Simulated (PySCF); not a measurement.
Compound: C₅H₈O₄Si.
Structure used (GFN2-xTB), in Å, numbered top down from 1:
```
atom  x, y, z in Å
C1     3.0605   -0.4110   -0.9745
Si2    2.2636    0.5589    0.4470
C3     0.5605   -0.2678    0.7604
O4     0.2822   -1.1144    1.5635
O5    -0.3524    0.2426   -0.1149
C6    -1.6309   -0.3072   -0.1471
C7    -2.7449    0.6911   -0.4854
C8    -2.8892   -0.1761   -1.7238
O9    -3.5949   -0.2108   -2.6734
O10   -1.8730   -1.0139   -1.3754
H11    3.2280   -1.4497   -0.6977
H12    4.0202    0.0153   -1.2525
H13    2.4261   -0.4036   -1.8582
H14    1.9819    1.9490    0.0844
H15    3.0256    0.4567    1.6919
H16   -1.7813   -0.9649    0.7175
H17   -2.3893    1.6989   -0.6844
H18   -3.6015    0.7131    0.1817
```

Definitions: NICS(0) = −σiso at the ring centroid; NICS(1) = −σiso and NICS(1)zz = −σzz at ±1 Å along the ring normal z. Level: GIAO PBE0/pcSseg-1 (PySCF, non-relativistic, gas phase) on the GFN2-xTB geometry, one conformer.

Ring bond lengths (Å), with Mayer bond orders in brackets: C6–C7 1.534 (1.01), C7–C8 1.519 (0.99), C8–O10 1.362 (1.06), O10–C6 1.438 (0.91).

Task: What do the NICS probes read (ppm)?

Result: 
```tsv
ring	type	NICS(0)	NICS(1), two faces	NICS(1)zz, two faces	rms pucker (Å)	centre to ring atoms, mean (Å)
C6–C7–C8–O10	4-membered ring with O; formal bonds all single	-2.3	-1.5 / -2.5	1.0 / -2.2	0.01	1.03
```

Task: What do they say, and how far can they be read as aromaticity?

Result: 
- C6–C7–C8–O10: mean NICS(1)zz -0.6 ppm, near zero. C6, C7 have four or more neighbours, so the value isn't read as a sign of a π ring current. The two faces differ by 3.2 ppm, so no symmetry operation interchanges them.

Task: At the first NICS(1) probe listed for ring C6–C7–C8–O10, 1 Å off the ring, what do the in-plane components average?

Result: The isotropic value is a third of the trace: (3 × -1.5 − (1.0))/2 = -2.8 ppm.

Task: How shielded are the nuclei of the rings and their hydrogens (means over atoms taken as equivalent)?

Result: 
```
atoms                     environment  σ isotropic (ppm)  principal values of the symmetric part, first atom (ppm)
   C6  sp3 carbon bearing two oxygens              105.2                                        66.5, 115.7, 133.4
   C7   sp3 carbon next to a carbonyl              138.5                                       101.1, 144.9, 169.5
   C8           ester carbonyl carbon               17.9                                         -94.1, 68.7, 79.3
  O10      ester single-bonded oxygen                3.9                                       -177.0, 39.4, 149.4
  H16                methine hydrogen              24.39                                          20.0, 26.4, 26.8
  H17              methylene hydrogen              28.31                                          25.2, 27.7, 32.0
  H18              methylene hydrogen              28.19                                          25.4, 26.6, 32.6
```

On Arm Neoverse N1, one thread, shared host, this took 98 s wall (with the writing of density and orbital grids) and 0.95 GiB of memory at its peak. This is the whole shielding run at PBE0/pcSseg-1, SCF included.
